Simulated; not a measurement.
Barrier from R1 + R2 to the saddle point P1, each structure at its B3LYP-D3(BJ)/def2-TZVP stationary point, reached from a drawn start; harmonic modes at that level show the others as minima.
R1: H atom, charge 0, multiplicity 2.
R2, H2 (SMILES [H][H]) (charge 0, multiplicity 1, Z-matrix in Å and degrees):
```
H
H 1 0.7440
```
P1, H3, a first-order saddle point (one imaginary mode, 800i cm⁻¹) (charge 0, multiplicity 2):
```xyz
3

H      0.0000     0.0000    -0.9336
H      0.0000     0.0000     0.0000
H      0.0000     0.0000     0.9336
```

P less R. No zero-point or thermal terms; singlets are restricted closed shells; open shells are unrestricted. One arrangement of each flexible species, with no search for the lowest. No counterpoise correction. No path was followed down from the saddle.

The values were computed with an electronic-structure code (Gaussian basis) for Hartree–Fock, density functionals and correlated methods. No computed number here is a measurement.

```csv
level,barrier height (kJ/mol)
HF/aug-cc-pVTZ,73.4
r2SCAN/def2-TZVPPD,10.5
PBE0/def2-TZVPPD,23.5
B2PLYP/def2-TZVPPD,29.9
MP2/aug-cc-pVDZ,52.7
SCS-MP2/aug-cc-pVTZ,55.9
CCSD/aug-cc-pVDZ,39.7
CCSD/aug-cc-pVTZ,…
CCSD/aug-cc-pVQZ,…
```

Task: Complete the blanks.

Result: 
- CCSD/aug-cc-pVTZ, barrier height (kJ/mol): 42.2
- CCSD/aug-cc-pVQZ, barrier height (kJ/mol): 42.0

The program is an electronic-structure code.
